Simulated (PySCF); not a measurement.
Highest harmonic wavenumber (cm⁻¹) of eight silicon and germanium compounds: PBE-D3(BJ) beside r2SCAN-D4, computed with PySCF for isolated molecules in the bases named; differences from unrounded values. The eight are the first of their class met in an unordered collection, after screening for sound electronic states; none was chosen by its value. Each level has its own optimised geometry.

```json
[
 {"molecule": "C3H9FSi2, SMILES F[C@]1([SiH3])C[C@H]1[SiH3]", "basis": "def2-SVP", "r2SCAN-D4": "3222", "PBE-D3(BJ)": "3152", "difference": "-69"},
 {"molecule": "C3H11NSi2, SMILES [SiH3][C@@H]1CCN1[SiH3]", "basis": "def2-SVP", "r2SCAN-D4": "3141", "PBE-D3(BJ)": "3077", "difference": "-64"},
 {"molecule": "C₂H₉FOSi₂, SMILES C[SiH2]CO[SiH2]F", "basis": "def2-SVP", "r2SCAN-D4": "3152", "PBE-D3(BJ)": "3087", "difference": "-65"},
 {"molecule": "C₄H₈OSi, SMILES C[SiH]1CC(=O)C1", "basis": "def2-SVP", "r2SCAN-D4": "3160", "PBE-D3(BJ)": "3097", "difference": "-64"},
 {"molecule": "C3H6FNSi, SMILES C1(/[SiH2]NC1)=C/F", "basis": "def2-SVP", "r2SCAN-D4": "3674", "PBE-D3(BJ)": "3593", "difference": "-80"},
 {"molecule": "H6O3Si2, SMILES O[Si](O)(O)[SiH3]", "basis": "def2-SVP", "r2SCAN-D4": "3888", "PBE-D3(BJ)": "3768", "difference": "-120"},
 {"molecule": "Si(Cl)(F)2(SeH) (ClF2HSeSi), SMILES F[Si](F)(Cl)[SeH]", "basis": "def2-SVP", "r2SCAN-D4": "2436", "PBE-D3(BJ)": "2360", "difference": "-76"},
 {"molecule": "C3H9NSi2, SMILES [SiH2]1[C@H]([SiH3])N=C1C", "basis": "def2-SVP", "r2SCAN-D4": "3144", "PBE-D3(BJ)": "3073", "difference": "-71"}
]
```

PBE-D3(BJ) lies below r2SCAN-D4 in 8 and above it in 0 of the eight; the mean signed difference is -76 and the largest -120 cm⁻¹.
